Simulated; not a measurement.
`CSC(O)[SiH3]` and `CSCO` differ in one atom or group.

PBE0-D4/def2-TZVP geometries, multiplicity 1. Each molecule was computed in one conformer, which needn't be the lowest.

```csv
property,`CSC(O)[SiH3]`
HOMO energy (B3LYP/def2-TZVPP) / eV,-6.45
size of the dipole moment (PBE/def2-TZVPP) / D,2.06
size of the dipole moment (ωB97M-V/def2-TZVPP) / D,2.10
HOMO energy (PBE/def2-TZVPP) / eV,-5.47
HOMO–LUMO gap (PBE/def2-TZVPP) / eV,4.92
HOMO energy (ωB97M-V/def2-TZVPP) / eV,-8.90
```

(1) Give the same properties after the change, and the shifts. (Best estimate.)

Results:

(1) Computed: 
```tsv
property	`CSCO`	shift
HOMO energy (B3LYP/def2-TZVPP) / eV	-6.43	0.02
size of the dipole moment (PBE/def2-TZVPP) / D	0.32	-1.74
size of the dipole moment (ωB97M-V/def2-TZVPP) / D	0.30	-1.80
HOMO energy (PBE/def2-TZVPP) / eV	-5.40	0.07
HOMO–LUMO gap (PBE/def2-TZVPP) / eV	5.32	0.40
HOMO energy (ωB97M-V/def2-TZVPP) / eV	-8.88	0.02
```

Dipoles are sizes alone; their direction can turn.

B3LYP here is the variant with VWN-RPA as its local correlation; programs differ in this.

Positive LUMOs are unbound, so they and the gaps depend on the basis.

Wall times of runs on species here (10 to 13 atoms): PBE0-D4/def2-TZVPP single point (2 runs), 3.2 to 3.3 s each on 2 to 4 threads; PBE0-D4/def2-TZVP vibrational analysis, 2 min on 2 threads. They ran on AMD EPYC 7B13 or Arm Neoverse V2. The hosts were shared with other jobs. The program was a development build.
